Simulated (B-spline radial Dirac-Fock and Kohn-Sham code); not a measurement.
**EELS cross sections of the Mt N2 (4p1/2) edge**

System: the Mt atom, [Rn] 5f14 6d7 7s2 (predicted ground configuration). Level of theory: the first Born approximation with generalised oscillator strengths from a Dirac-Hartree-Slater potential (longitudinal and transverse terms; continuum final states only, so no white lines or fine structure); a radial B-spline solver. The edge is taken at 2476.1 eV (orbital energy of the model).

Partial cross sections σ(β, Δ) in barn, integrated over a window Δ above the edge and up to the collection semi-angle β, for parallel illumination:

```
E₀ (kV)  β (mrad)  Δ = 25 eV  Δ = 50 eV  Δ = 100 eV  Δ = 200 eV  Δ = 300 eV
     60        50       1.96       4.14        8.60        17.5        25.6
     60       100       4.11       8.62        18.8        41.4        61.8
     80         5     0.0624      0.129       0.257       0.493       0.704
     80        20      0.682       1.42        2.87        5.61        8.09
     80       100       3.97       8.30        18.2        40.8        61.3
    120        10      0.313      0.648        1.29        2.49        3.58
    120        20      0.805       1.68        3.39        6.67        9.66
    120       100       3.74       7.79        17.2        39.4        59.7
    200         5      0.158      0.326       0.645        1.24        1.77
    200        20          ?          ?           ?           ?           ?
    200        50       2.03       4.27        9.14        19.7        29.3
    200       100       3.39       7.07        15.8        36.6        55.9
    300        10      0.564       1.17        2.35        4.58        6.64
    300       100       3.06       6.42        14.4        33.5        51.2
```

**Question.** Give the row for 200 kV and 20 mrad.

**Answer.** 0.930 b for 25 eV, 1.95 b for 50 eV, 3.95 b for 100 eV, 7.84 b for 200 eV, 11.4 b for 300 eV.

Values without a named source are computed, but for edge energies of neutral atoms, which are taken from tables.
